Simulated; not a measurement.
`BCS[SiH](F)Cl` + HBr → `BBr` + `CS[SiH](F)Cl` at 400 K and 1 bar (ligand exchange at a B–C bond).

Program: an electronic-structure code. Geometries: PBE0-D4/def2-TZVP. ΔE: electronic, gas phase. CCSD(T)/CBS adds triple-zeta CCSD(T) − MP2 to the extrapolated MP2 energy (def2 sets, frozen cores). For Br outer-core shells are correlated without core-valence functions, which leaves a few kJ/mol of doubt a bond. Scalar relativity is left out up to krypton. One conformer a species, not always the lowest. Close contacts that the SMILES don't draw, and that count in the energies: S···B 2.11 Å in `BCS[SiH](F)Cl`.

```json
{"species": "`BCS[SiH](F)Cl`", "CCSD(T)/CBS energy (Eh)": "-1312.41493", "H − E (kJ/mol)": "208.3", "S (J/(mol·K))": "412.9"}
{"species": "HBr", "CCSD(T)/CBS energy (Eh)": "-2573.91920", "H − E (kJ/mol)": "27.6", "S (J/(mol·K))": "207.2"}
{"species": "`BBr`", "CCSD(T)/CBS energy (Eh)": "-2599.32470", "H − E (kJ/mol)": "69.2", "S (J/(mol·K))": "259.0"}
{"species": "`CS[SiH](F)Cl`", "CCSD(T)/CBS energy (Eh)": "-1287.03339", "H − E (kJ/mol)": "172.8", "S (J/(mol·K))": "396.3"}
```

H − E and S are ideal-gas, rigid-rotor, harmonic terms from PBE0-D4/def2-TZVP, for one conformer and one mirror image of each species. 1 Eh = 2625.50 kJ/mol, R = 8.31446 J/(mol·K).

Question: By hand: ΔE, ΔH, ΔS and ΔG.

Answer: ΔE = (-2599.32470) + (-1287.03339) − (-1312.41493) − (-2573.91920) = -0.02396 Eh = -62.9 kJ/mol. Δ(H − E) = 69.2 + 172.8 − 208.3 − 27.6 = 6.1, so ΔH = -56.8 kJ/mol. ΔS = 259.0 + 396.3 − 412.9 − 207.2 = 35.2 J/(mol·K). ΔG = -56.8 − 400 × (35.2)/1000 = -70.9 kJ/mol.

Question: By hand: the equilibrium constant, and the temperature at which ΔG would vanish if ΔH and ΔS stayed fixed.

Answer: log₁₀ K = −ΔG/(RT ln 10) = 9.3. ΔH and −TΔS have one sign here, so there is no such temperature.

ΔH outweighs TΔS. A doubt of 5 kJ/mol in ΔE shifts log₁₀ K by 0.7 here. Other conformers and mirror images would add mixing entropy, several J/(mol·K) or more a flexible species. Modes under 60 cm⁻¹, often nearly free rotors, make the harmonic entropy too high. These are equilibria of isolated gas molecules and say nothing of rates. Largest T1 diagnostic: 0.012 (customary marks: 0.02 for closed shells, 0.045 for open ones).

Wall-clock times of runs on species here (2 to 11 atoms): PBE0-D4/def2-TZVP relaxation (4 runs), 2.5 to 48 s each; PBE0-D4/def2-TZVP vibrational analysis (4 runs), 3.5 s to 4.2 min each. They ran on 2 to 4 threads of AMD EPYC 7R13 or Arm Neoverse V1 (where recorded). Some hosts were shared with other jobs. The program was a development build.
